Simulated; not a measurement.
Task: The table gives one normalised radial function P(r) = r R(r) (large component) of At3+ in [Hg] 6p2 (r in bohr). Calculated with a radial shooting solver on a logarithmic mesh with Libxc functionals: Dirac Kohn-Sham, PBE, spin-unpolarised, spherical densities, finite nucleus; open shells are shared between the two j in proportion to 2j + 1; Fermi nuclear charge, rms radius 5.5391 fm.

r,P
0.003078,0.0002
0.003555,0.0003
0.004138,0.0005
0.004817,0.0008
0.005564,0.0011
0.006477,0.0017
0.00754,0.0027
0.008778,0.0040
0.01014,0.0059
0.0118,0.0088
0.01374,0.0130
0.01587,0.0187
0.01847,0.0272
0.0215,0.0391
0.02483,0.0545
0.02891,0.0762
0.03366,0.1045
0.03918,0.1404
0.04525,0.1815
0.05268,0.2311
0.06133,0.2841
0.07083,0.3319
0.08245,0.3713
0.09599,0.3874
0.1109,0.3690
0.1291,0.3023
0.1502,0.1812
0.1749,0.0107
0.202,-0.1783
0.2352,-0.3725
0.2738,-0.5161
0.3162,-0.5640
0.3681,-0.4918
0.4285,-0.2900
0.4948,-0.0039
0.5761,0.3463
0.6707,0.6795
0.7807,0.9324
0.9017,1.0589
1.05,1.0631
1.222,0.9549
1.411,0.7861
1.643,0.5825
1.913,0.3908
2.209,0.2425
2.572,0.1303
2.994,0.0611
3.485,0.0245
4.025,0.0088
4.686,0.0024
5.455,0.0005
6.3,0.0001
7.334,0.0000

Which n and l does it have? It may be an empty orbital.

Result: n = 5, l = 2: the number of nodes gives n - l - 1 = 2, the rise at small r points to l (this Dirac orbital starts outside the nucleus as r^gamma with gamma = sqrt((l + 1)^2 - (Z/c)^2) = 2.94; the j = 5/2 orbital of l + 1 starts with the same power, but with a smaller coefficient, and then steepens), and the extent must fit the shell. The curve is that of 5d5/2; the two j differ most near the nucleus, where j = l - 1/2 has the larger amplitude, and in heavy atoms j = l - 1/2 is also the more compact. 5d5/2: eigenvalue -67.865 eV, 2 radial nodes at r = 0.176, 0.496 bohr, <r> = 1.13 bohr, 90 % of the charge inside 1.67 bohr.

The calculation behind this took 0.26 s of wall time on one thread (processor not recorded).
